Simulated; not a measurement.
`CN[SiH](N)F` + H₂ → `CN[SiH2]F` + NH₃ at 700 K and 1 bar (hydrogenolysis of the Si–N bond).

Isolated molecules relaxed with PBE0-D4/def2-TZVP; ΔE leaves out vibrations. CCSD(T)/CBS is the MP2 limit (def2-TZVPP, def2-QZVPP) plus CCSD(T) − MP2 in def2-TZVPP, frozen cores. This one scheme is used for every species. One conformer a species, not always the lowest.

```json
{"species": "`CN[SiH](N)F`", "CCSD(T)/CBS energy (Eh)": "-540.67593", "H − E (kJ/mol)": "329.3", "S (J/(mol·K))": "475.0"}
{"species": "H₂", "CCSD(T)/CBS energy (Eh)": "-1.17544", "H − E (kJ/mol)": "46.8", "S (J/(mol·K))": "155.3"}
{"species": "`CN[SiH2]F`", "CCSD(T)/CBS energy (Eh)": "-485.32263", "H − E (kJ/mol)": "264.5", "S (J/(mol·K))": "419.0"}
{"species": "NH₃", "CCSD(T)/CBS energy (Eh)": "-56.50880", "H − E (kJ/mol)": "116.9", "S (J/(mol·K))": "226.5"}
```

H − E and S are ideal-gas, rigid-rotor, harmonic terms from PBE0-D4/def2-TZVP, for one conformer and one mirror image of each species. For small species the MP2-based limit differs from directly extrapolated CCSD(T) by up to some mEh (0.8 for H₂); such offsets cancel only in part. 1 Eh = 2625.50 kJ/mol, R = 8.31446 J/(mol·K).

Question: By hand: ΔE, ΔH, ΔS and ΔG.

Answer: ΔE = (-485.32263) + (-56.50880) − (-540.67593) − (-1.17544) = 0.01994 Eh = 52.4 kJ/mol. Δ(H − E) = 264.5 + 116.9 − 329.3 − 46.8 = 5.3, so ΔH = 57.7 kJ/mol. ΔS = 419.0 + 226.5 − 475.0 − 155.3 = 15.2 J/(mol·K). ΔG = 57.7 − 700 × (15.2)/1000 = 47.1 kJ/mol.

Question: By hand: the equilibrium constant, and the temperature at which ΔG would vanish if ΔH and ΔS stayed fixed.

Answer: log₁₀ K = −ΔG/(RT ln 10) = -3.5. ΔG = 0 at ΔH/ΔS = 3796 K, far beyond where these terms or the molecules hold.

ΔH outweighs TΔS. A doubt of 5 kJ/mol in ΔE shifts log₁₀ K by 0.4 here. Other conformers and mirror images would add mixing entropy, several J/(mol·K) or more a flexible species. These are equilibria of isolated gas molecules and say nothing of rates. Largest T1 diagnostic: 0.011 (customary marks: 0.02 for closed shells, 0.045 for open ones).

Wall-clock times of runs on species here (2 to 12 atoms): PBE0-D4/def2-TZVPP single point (4 runs), 0.05 to 3.2 s each on 2 to 4 threads; CCSD(T)/def2-TZVPP single point (4 runs), 0.1 to 42 s each on 2 to 4 threads, plus one NVIDIA H100 GPU for one of the runs; PBE0-D4/def2-TZVP relaxation (4 runs), 0.15 to 42 s each on 2 to 4 threads; PBE0-D4/def2-TZVP vibrational analysis (4 runs), 0.15 s to 3.2 min each on 2 to 4 threads. They ran on AMD EPYC 7R13 or Intel Xeon 6975P-C (where recorded). Some hosts and some GPUs were shared, and the program was a development build.
